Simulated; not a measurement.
Values are calculated unless marked as measured or tabulated.
All-electron atom: Bh6+ in [Rn] 5f14 6d1. Level of theory: scalar-relativistic Kohn-Sham, BP86, spin-polarised, spherical densities, finite nucleus; open shells are filled with parallel spins first (spin-orbit coupling, left out, can overturn this in heavy ions); Fermi nuclear charge, rms radius 5.97 fm (estimated from 0.836 A^(1/3) + 0.57 fm) (a radial shooting solver on a logarithmic mesh with Libxc functionals).

Normalised radial functions P(r) = r R(r), r in bohr:

```
   r/bohr * 7s up (the largest magnitude, 0.838, reaches the edge; | marks zero)
 0.001167                             | *
 0.001359                             | *
 0.001582                             | *
 0.001841                             | *
 0.002143                             |  *
 0.002495                             |  *
 0.002905                             |  *
 0.003382                             |  *
 0.003937                             |  *
 0.004583                             |  *
 0.005336                             | *
 0.006212                             | *
 0.007231                             | *
 0.008418                             |*
   0.0098                             |*
  0.01141                             *
  0.01328                            *|
  0.01546                           * |
    0.018                          *  |
  0.02096                          *  |
   0.0244                         *   |
   0.0284                         *   |
  0.03306                         *   |
  0.03849                          *  |
  0.04481                            *|
  0.05217                             |*
  0.06024                             |  *
  0.07013                             |    *
  0.08165                             |    *
  0.09505                             |    *
   0.1107                             |  *
   0.1288                             *
     0.15                         *   |
   0.1746                      *      |
   0.2032                      *      |
   0.2366                        *    |
   0.2755                             *
   0.3207                             |     *
   0.3733                             |         *
   0.4346                             |         *
   0.5059                             |    *
    0.589                          *  |
   0.6857                  *          |
   0.7982              *              |
   0.9293               *             |
    1.082                     *       |
    1.259                             |  *
    1.466                             |             *
    1.707                             |                      *
    1.987                             |                          *
    2.313                             |                         *
    2.693                             |                    *
    3.135                             |             *
     3.65                             |       *
    4.249                             |   *
    4.946                             |*
    5.758                             *
    6.704                             *
```

7s up (empty): eigenvalue -62.647 eV, 6 radial nodes at r = 0.0113, 0.0488, 0.126, 0.273, 0.559, 1.21 bohr, <r> = 2.17 bohr, 90 % of the charge inside 3.02 bohr.

Run time: the run behind this took 0.44 s of wall time on one thread (processor not recorded).
